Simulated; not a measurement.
Frontier orbitals of C$_{2}$H$_{8}$FGaSn (`C[CH]([GaH2])[SnH2][F]`).

Total charge 0; spin multiplicity 1. Correlated methods include outer-core shells of Ga, Sn, which these sets cover unevenly. Scalar relativity is left out up to krypton. Sn takes the def2 core potential. The geometry is a stationary point of PBE0-D4/def2-TZVP. It is one conformer, not always the lowest. Basis def2-TZVPP.

| functional | HOMO (eV) | LUMO (eV) |
| --- | --- | --- |
| B3LYP | -7.49 | -2.21 |

(1) Give HOMO and LUMO (eV) with LDA (SPW92), PBE, revPBE, BLYP, r2SCAN, B97M-V, PBE0, r2SCANh, r2SCAN0, HSE06 (plane-wave form), BHLYP, CAM-B3LYP, LC-ωPBE, ωB97X-V, ωB97M-V. (An estimate is asked.)

Answers

(1) The program gave:
| functional | HOMO | LUMO |
| --- | --- | --- |
| LDA (SPW92) | -6.68 | -3.01 |
| PBE | -6.54 | -2.72 |
| revPBE | -6.48 | -2.58 |
| BLYP | -6.42 | -2.66 |
| r2SCAN | -6.77 | -2.47 |
| B97M-V | -6.85 | -2.70 |
| PBE0 | -7.68 | -1.94 |
| r2SCANh | -7.20 | -2.20 |
| r2SCAN0 | -7.84 | -1.80 |
| HSE06 (plane-wave form) | -7.29 | -2.31 |
| BHLYP | -8.72 | -1.22 |
| CAM-B3LYP | -8.97 | -1.07 |
| LC-ωPBE | -10.26 | 0.11 |
| ωB97X-V | -9.92 | -0.06 |
| ωB97M-V | -9.80 | -0.30 |

B3LYP here is the variant with VWN-RPA as its local correlation; programs differ in this. LC-ωPBE has ω = 0.4 bohr⁻¹.

Wall times of runs on this molecule (13 atoms): LC-wPBE/def2-TZVPP single point, 3.9 s; PBE0-D4/def2-TZVPP single point, 5.5 s; wB97X-V/def2-TZVPP single point, 11 s; wB97M-V/def2-TZVPP single point, 15 s; PBE0-D4/def2-TZVP relaxation, 2 min; PBE0-D4/def2-TZVP vibrational analysis, 5.1 min. They ran on 4 threads of Intel Xeon Platinum 8375C. The hosts were shared with other jobs. The program was a development build.
